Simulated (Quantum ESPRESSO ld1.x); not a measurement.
Results of a calculation; reference values are marked as such.
The berkelium ion Bk5+, configuration [Rn] 5f6.

Level of theory: Dirac Kohn-Sham, revPBE, spin-unpolarised, spherical densities, point nucleus; open shells fill j = l - 1/2 first (ld1.x of Quantum ESPRESSO 7.5).

Energy parts (hartree):
part                     energy
total                 -32224.91
kinetic                40874.35
electron-nucleus      -84276.28
Hartree                11704.53
exchange-correlation    -527.51

Orbitals (lengths in bohr, moments of r in powers of bohr; r(90%) holds 90 % of the orbital's charge):
| orbital | occ. | eigenvalue (hartree) | r(90%) | small-component weight |
|---|---|---|---|---|
| 1s1/2 | 2 | -4853.72 | 0.0234 | 1.45e-01 |
| 2s1/2 | 2 | -926.998 | 0.0826 | 3.45e-02 |
| 2p1/2 | 2 | -894.952 | 0.0712 | 3.46e-02 |
| 2p3/2 | 4 | -711.127 | 0.0857 | 2.86e-02 |
| 3s1/2 | 2 | -239.670 | 0.201 | 1.19e-02 |
| 3p1/2 | 2 | -225.196 | 0.193 | 1.19e-02 |
| 3p3/2 | 4 | -182.245 | 0.220 | 1.01e-02 |
| 3d3/2 | 4 | -160.005 | 0.196 | 9.98e-03 |
| 3d5/2 | 6 | -151.580 | 0.203 | 9.56e-03 |
| 4s1/2 | 2 | -64.6641 | 0.420 | 4.42e-03 |
| 4p1/2 | 2 | -58.0598 | 0.422 | 4.31e-03 |
| 4p3/2 | 4 | -46.5617 | 0.474 | 3.63e-03 |
| 4d3/2 | 4 | -36.2628 | 0.478 | 3.41e-03 |
| 4d5/2 | 6 | -34.1921 | 0.494 | 3.25e-03 |
| 4f5/2 | 6 | -20.6315 | 0.491 | 2.91e-03 |
| 4f7/2 | 8 | -20.0679 | 0.499 | 2.84e-03 |
| 5s1/2 | 2 | -16.4861 | 0.847 | 1.50e-03 |
| 5p1/2 | 2 | -13.8234 | 0.882 | 1.40e-03 |
| 5p3/2 | 4 | -10.9211 | 0.994 | 1.15e-03 |
| 5d3/2 | 4 | -7.04581 | 1.11 | 9.44e-04 |
| 5d5/2 | 6 | -6.60928 | 1.15 | 8.91e-04 |
| 5f5/2 | 6 | -2.37971 | 1.65 | 5.07e-04 |
| 5f7/2 | 0 | -2.31413 | 1.68 | 4.88e-04 |
| 6s1/2 | 2 | -4.14424 | 1.80 | 3.97e-04 |
| 6p1/2 | 2 | -3.30854 | 1.98 | 3.32e-04 |
| 6p3/2 | 4 | -2.76027 | 2.25 | 2.60e-04 |

The highest occupied level is 5f5/2 at -64.755 eV. The density falls to 0.001 e/bohr^3 at r = 3.14 bohr.

Time and hardware: the calculation behind this needed 1.1 s (wall time) on one thread (processor not recorded).
